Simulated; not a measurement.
`B/C=C(\F)Cl` + `CCCO` → `BOCCC` + `C=C(F)Cl`  (ligand exchange at a B–C bond)

Program: an electronic-structure code. Geometries: PBE0-D4/def2-TZVP. ΔE: electronic, gas phase. CBS: MP2 limit from def2 TZ/QZ plus the TZ coupled-cluster correction, frozen cores. Functionals use def2-TZVPP. One conformer a species, not always the lowest.

`B/C=C(\F)Cl`:

Z-matrix (Å, degrees):
```
B
C 1 1.525
H 1 1.193 2 120.7
H 1 1.195 2 119.4 3 -180.0
C 2 1.337 1 122.4 3 -0.0
H 2 1.084 1 122.7 3 -180.0
Cl 5 1.706 2 125.2 1 -180.0
F 5 1.312 2 123.9 1 0.0
```

`CCCO`:

Cartesian coordinates in Å:
```
C -0.888 -0.173 1.227
C -0.389 -0.357 -0.196
C 0.938 0.337 -0.434
O 1.449 0.133 -1.734
H -1.023 0.886 1.467
H -1.847 -0.672 1.381
H -0.180 -0.587 1.950
H -1.130 0.037 -0.902
H -0.273 -1.420 -0.427
H 0.841 1.410 -0.213
H 1.695 -0.062 0.247
H 0.807 0.469 -2.365
```

`BOCCC`:

Cartesian coordinates in Å:
```
B 0.531 -0.250 -2.583
O 0.174 0.591 -1.606
C -0.490 0.150 -0.431
C 0.397 0.327 0.781
C -0.318 -0.063 2.063
H 1.102 0.220 -3.524
H 0.278 -1.424 -2.495
H -0.786 -0.900 -0.545
H -1.398 0.751 -0.327
H 0.722 1.371 0.826
H 1.299 -0.278 0.649
H -0.634 -1.110 2.040
H 0.332 0.067 2.930
H -1.210 0.549 2.223
```

`C=C(F)Cl`:

Cartesian coordinates in Å:
```
C -0.375 0.214 -0.631
C 0.240 -0.095 0.492
F 0.112 0.621 1.599
Cl 1.281 -1.431 0.717
H -1.014 1.086 -0.665
H -0.244 -0.395 -1.512
```

| species | PBE energy (Eh) |
| --- | --- |
| `B/C=C(\F)Cl` | -662.53559 |
| `CCCO` | -194.17874 |
| `BOCCC` | -219.61984 |
| `C=C(F)Cl` | -637.13454 |

**Question.** Work out ΔE.

**Answer.** ΔE = (-219.61984) + (-637.13454) − (-662.53559) − (-194.17874) = -0.04005 Eh = -105.2 kJ/mol. CCSD(T)/CBS gives -114.8 kJ/mol.

Largest T1 diagnostic among the species: 0.012.

Wall-clock times of runs on species here (6 to 14 atoms): PBE0-D4/def2-TZVPP single point (4 runs), 2.4 to 3.2 s each on 2 to 4 threads; PBE0-D4/def2-TZVP relaxation (4 runs), 17 to 34 s each on 2 to 4 threads; CCSD(T)/def2-TZVPP single point (4 runs), 21 s to 3.1 min each on 2 to 4 threads; PBE0-D4/def2-TZVP vibrational analysis (3 runs), 73 s to 2.4 min each on 2 threads. The processor was Arm Neoverse V2 (where recorded). Some hosts were shared, and the program was a development build.
